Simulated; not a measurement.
## Nudged elastic band run: B9CN9O

The input (input.yaml):

```yaml
crystal:
  lattice:
    - [7.53, 0.0, 0.0]
    - [-3.765, 6.521171, 0.0]
    - [0.0, 0.0, 13.0]
  atoms:
    - { symbol: B, position: [0.00924823, -0.01085441, 0.06587575] }
    - { symbol: "N", position: [0.23157848, 0.1004675, 0.06585021] }
    - { symbol: B, position: [0.0093398, 0.32271431, 0.06571161] }
    - { symbol: "N", position: [0.23156842, 0.43377227, 0.06580133] }
    - { symbol: B, position: [0.00932043, 0.65605878, 0.06561384] }
    - { symbol: "N", position: [0.23157551, 0.76711764, 0.06577033] }
    - { symbol: B, position: [0.34267469, -0.0107171, 0.06584683] }
    - { symbol: "N", position: [0.56490095, 0.10043814, 0.06587273] }
    - { symbol: B, position: [0.34274077, 0.32271955, 0.06568846] }
    - { symbol: "N", position: [0.5649082, 0.43378347, 0.06564731] }
    - { symbol: B, position: [0.34271273, 0.65605827, 0.06582178] }
    - { symbol: "N", position: [0.56490703, 0.76711861, 0.06576506] }
    - { symbol: B, position: [0.67597614, -0.01071553, 0.06585513] }
    - { symbol: "N", position: [0.89825311, 0.10046736, 0.06586812] }
    - { symbol: B, position: [0.67602657, 0.32268911, 0.06571505] }
    - { symbol: "N", position: [0.89823742, 0.43378376, 0.06566052] }
    - { symbol: B, position: [0.67609973, 0.65605796, 0.06560362] }
    - { symbol: "N", position: [0.89821668, 0.76707158, 0.06520122] }
    - { symbol: C, position: [0.05371494, 0.06820036, 0.31371573] }
    - { symbol: O, position: [0.13610568, 0.22545466, 0.35080807] }
basis:
  ecutwfc: 420.0
kpoints:
  mp_grid: { grid: [2, 2, 1] }
hamiltonian:
  xc: pbesol
scf:
  occupations: { method: fermi_dirac, width: 0.02 }
  lower_state_search: "off"
neb:
  images: 5
  f_tol: 0.05
  initial_path: idpp
  max_iterations: 37
  optimiser: fire
  final_atoms:
    - { symbol: B, position: [-0.00497198, -0.005075, 0.06106101] }
    - { symbol: "N", position: [0.21726439, 0.10605298, 0.0610845] }
    - { symbol: B, position: [-0.00495347, 0.32831662, 0.06131656] }
    - { symbol: "N", position: [0.21731617, 0.43940027, 0.06153633] }
    - { symbol: B, position: [-0.00491914, 0.66161961, 0.06129519] }
    - { symbol: "N", position: [0.21732236, 0.7727563, 0.06140423] }
    - { symbol: B, position: [0.32848547, -0.00501509, 0.06129255] }
    - { symbol: "N", position: [0.55063742, 0.10608386, 0.06125604] }
    - { symbol: B, position: [0.32857231, 0.32835927, 0.06130794] }
    - { symbol: "N", position: [0.55067383, 0.43943804, 0.06095187] }
    - { symbol: B, position: [0.32846352, 0.66168305, 0.06145234] }
    - { symbol: "N", position: [0.55064301, 0.77275725, 0.06133686] }
    - { symbol: B, position: [0.66170793, -0.00502614, 0.06132301] }
    - { symbol: "N", position: [0.88398631, 0.10609006, 0.06123635] }
    - { symbol: B, position: [0.66171403, 0.328305, 0.06125822] }
    - { symbol: "N", position: [0.88397774, 0.43941569, 0.06129058] }
    - { symbol: B, position: [0.66171487, 0.66158851, 0.06121934] }
    - { symbol: "N", position: [0.88397369, 0.77274446, 0.06119339] }
    - { symbol: C, position: [0.23584734, 0.23861673, 0.31462891] }
    - { symbol: O, position: [0.07476656, 0.1852222, 0.3433241] }
  order_check: true
```

Run as:

```bash
$ dft run input.yaml --threads 1 --pin off --max-ram 3072MiB --backend cpu --events-out ev --progress --plain --runs-dir out
```

Output, in part (warnings, iteration lines):

```
NEB end point (image 0): max|allowed force component| = 2.556e-2 eV/Å (the criterion of neb.relax_end_points is 1.000e-2)
NEB end point (image 6): max|allowed force component| = 7.718e-3 eV/Å (the criterion of neb.relax_end_points is 1.000e-2)
NEB iter   1: max|band force component| = 2.603e0 eV/Å  barrier→ = 0.0412 eV  barrier← = 0.0394 eV  Δτ_max = 0.0421 Å  (56 SCF iters)
NEB iter   2: max|band force component| = 5.007e0 eV/Å  barrier→ = 0.1895 eV  barrier← = 0.1877 eV  Δτ_max = 0.0204 Å  (35 SCF iters)
NEB iter   3: max|band force component| = 1.901e0 eV/Å  barrier→ = 0.0299 eV  barrier← = 0.0281 eV  Δτ_max = 0.0282 Å  (30 SCF iters)
NEB iter   4: max|band force component| = 4.198e0 eV/Å  barrier→ = 0.0887 eV  barrier← = 0.0869 eV  Δτ_max = 0.0043 Å  (33 SCF iters)
NEB iter   5: max|band force component| = 3.114e0 eV/Å  barrier→ = 0.0544 eV  barrier← = 0.0525 eV  Δτ_max = 0.0074 Å  (25 SCF iters)
NEB iter   6: max|band force component| = 1.370e0 eV/Å  barrier→ = 0.0178 eV  barrier← = 0.0160 eV  Δτ_max = 0.0088 Å  (30 SCF iters)
NEB iter   7: max|band force component| = 4.294e-1 eV/Å  barrier→ = 0.0093 eV  barrier← = 0.0075 eV  CI = image 4  Δτ_max = 0.0001 Å  (30 SCF iters)
NEB iter   8: max|band force component| = 4.155e-1 eV/Å  barrier→ = 0.0092 eV  barrier← = 0.0074 eV  CI = image 3  Δτ_max = 0.0002 Å  (15 SCF iters)
[... lines left out ...]
NEB iter  31: max|band force component| = 6.417e-2 eV/Å  barrier→ = 0.0083 eV  barrier← = 0.0065 eV  CI = image 3  Δτ_max = 0.0004 Å  (16 SCF iters)
NEB iter  32: max|band force component| = 6.002e-2 eV/Å  barrier→ = 0.0083 eV  barrier← = 0.0065 eV  CI = image 3  Δτ_max = 0.0005 Å  (17 SCF iters)
NEB iter  33: max|band force component| = 5.512e-2 eV/Å  barrier→ = 0.0083 eV  barrier← = 0.0065 eV  CI = image 3  Δτ_max = 0.0007 Å  (18 SCF iters)
```

The run converged. The top lies less than 8 meV above the higher end, about what the thresholds resolve: that end is a shoulder or a very shallow well. By the program's own check the climbing image is of a kind that is not told: the force calls were inconclusive, a negative curvature could not be distinguished from the path's own, the only one lies far off the path, or fixed occupations may fill a level only in part (lowest curvatures found: -1.16 and 0.09 eV/Å²). Limits of this set-up: slab without dipole correction, no dispersion correction for a molecule that may bind weakly.

Final band:

```csv
image,path coordinate (Å),energy (eV)
0,0.00,0.000
1,0.29,0.002
2,0.56,0.006
3,0.83,0.008
4,1.10,0.008
5,1.37,0.005
6,1.66,0.002
```

The run took 24 min on 1 thread of Arm Neoverse V1 (shared host), peak memory 1.2 GiB.
